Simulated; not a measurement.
All-electron atom: Ru4+ in [Kr] 4d3.75 5p0.25 (fractional occupations, a model configuration).

Method: scalar-relativistic Kohn-Sham, LDA (Slater exchange, Perdew-Zunger correlation), spin-unpolarised, spherical densities, finite nucleus; Fermi nuclear charge, rms radius 4.4809 fm; computed with a radial shooting solver on a logarithmic mesh with Libxc functionals.

Energy parts (hartree):
total: -4522.27873
kinetic: 4675.26344
electron-nucleus: -10835.09803
Hartree: 1764.62945
exchange-correlation: -127.07358

Orbitals (lengths in bohr, moments of r in powers of bohr):
| orbital | occ. | eigenvalue (hartree) | <r^4> |
|---|---|---|---|
| 1s | 2 | -807.0943 | 5.930e-06 |
| 2s | 2 | -117.8061 | 0.001080 |
| 2p | 6 | -105.7956 | 0.0007722 |
| 3s | 2 | -22.36882 | 0.05347 |
| 3p | 6 | -18.42185 | 0.05803 |
| 3d | 10 | -12.05211 | 0.05946 |
| 4s | 2 | -4.72779 | 1.907 |
| 4p | 6 | -3.60015 | 2.830 |
| 4d | 3.75 | -1.96042 | 7.851 |
| 5p | 0.25 | -1.19317 | 87.87 |

The highest occupied level is 5p at -32.468 eV. Summed over all electrons, <r^2> = 23.92 bohr^2, which gives a Langevin (diamagnetic) susceptibility term of -18.9 x 10^-6 cm^3/mol. The electron density at the nucleus is 1.12e+05 e/bohr^3 (large components only). The density falls to 0.001 e/bohr^3 at r = 3.25 bohr.

Timing: the run behind this took 0.07 s on one thread (processor not recorded).
